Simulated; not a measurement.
Isolated molecules relaxed with PBE0-D4/def2-TZVP; ΔE leaves out vibrations. CBS: MP2 limit from def2 TZ/QZ plus the TZ coupled-cluster correction, frozen cores. This one scheme is used for every species. Functionals use def2-TZVPP. Each species was taken in one conformer, which may not be the lowest.

Consider the ligand exchange at a B–O bond: `FB(Cl)O[SiH3]` + `CC(C)N` → `CC(C)NB(F)Cl` + silanol.

```csv
species,B2PLYP energy (Eh)
`FB(Cl)O[SiH3]`,-951.34579
`CC(C)N`,-174.39548
`CC(C)NB(F)Cl`,-758.71152
`O[SiH3]`,-367.02731
```

(1) Work out ΔE.

Largest T1 diagnostic among the species: 0.012.

Results:

(1) ΔE = (-758.71152) + (-367.02731) − (-951.34579) − (-174.39548) = 0.00244 Eh = +1.5 kcal/mol. CCSD(T)/CBS gives +0.9 kcal/mol.

In def2-TZVPP, CCSD(T) changes the Hartree–Fock value by −3.5 kcal/mol (the triples alone add −0.5 kcal/mol) and MP2 changes it by −4.2 kcal/mol. The D4 term adds −0.9 kcal/mol with B3LYP and −0.6 kcal/mol with PBE0; it sums over pairs of atoms, weighted by their polarisabilities, and B3LYP, whose exchange is more repulsive, gets the larger term.

B3LYP here is the variant with VWN-RPA as its local correlation; programs differ in this.

Wall times of runs on species here: PBE0-D4/def2-TZVP vibrational analysis (3 runs), 22 s to 3.7 min each. They ran on 2 to 4 threads of Arm Neoverse V2 (where recorded). Some shared hosts; development build.
